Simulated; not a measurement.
**Which is lower?**

The two ends of one reaction step of C2H7BOS, singlet (PBE0-D4/def2-TZVP).

A:

```xyz
12
angstrom
B -0.4070 0.0266 1.0749
O -0.1494 1.0604 -0.1315
C 0.7804 0.7857 -1.1958
S -0.2565 0.8567 2.5404
H 0.1052 1.8265 0.4306
C -0.7081 -1.3990 0.5170
H 0.7977 1.6425 -1.8665
H 0.4074 -0.0896 -1.7204
H 1.7729 0.5903 -0.7871
H -1.4800 -1.3858 -0.2602
H -1.0453 -2.0517 1.3216
H 0.1826 -1.8624 0.0771
```

B:

```
atom    x (Å)    y (Å)    z (Å)
  B1  -0.2512   0.2101   0.7524
  O2   0.3014   1.0531  -0.1553
  C3   0.7065   0.6020  -1.4309
  S4  -0.7293   0.9121   2.3573
  H5  -0.3389   2.1707   2.0957
  C6  -0.4948  -1.3175   0.4891
  H7   1.1102   1.4585  -1.9705
  H8  -0.1369   0.1943  -1.9955
  H9   1.4827  -0.1647  -1.3538
 H10  -1.1507  -1.4617  -0.3765
 H11  -0.9451  -1.8321   1.3385
 H12   0.4462  -1.8246   0.2496
```

Computed with an electronic-structure code (basis: def2-TZVPP); correlated methods freeze the cores. B3LYP uses VWN-RPA correlation.

(1) Which structure is lower at CCSD(T), and by how much? (To be estimated.)

The T1 diagnostic stays at or below 0.014.

## Answers

(1) The calculation gives: B, by 35.97 kcal/mol (electronic energy, against the other). By their contacts, A is C₂H₇BOS ([CH3][OH][B]([CH3])[S]) and B is C₂H₇BOS ([CH3][O][B]([CH3])[SH]).

All methods give the same order:

```tsv
method	E(B) − E(A) (kcal/mol)
SPW92	-33.86
PBE-D4	-34.63
BLYP-D4	-35.55
r2SCAN-D4	-35.91
B97M-V	-36.50
PBE0-D4	-36.32
B3LYP-D4	-36.91
r2SCAN0-D4	-36.92
BHLYP-D4	-38.85
CAM-B3LYP-D4	-38.05
wB97X-V	-38.02
wB97M-V	-36.41
B2PLYP	-36.34
PBE-QIDH	-36.63
RPA on PBE	-36.51
HF	-41.43
MP2	-34.91
CCSD	-37.39
CCSD(T)	-35.97
```

Labels in which every atom is bracketed show which atoms are joined, not bond orders.

For scale, one of the runs: CCSD(T)/def2-TZVPP, 264 basis functions, launched by `dft run in.yaml --threads 8 --pin off --events-out ev --progress --plain --max-ram 19148MiB`. Time: 72 s of wall clock on 8 CPU threads of an Arm Neoverse V2; the host was shared. Peak host memory: 6.6 GiB.
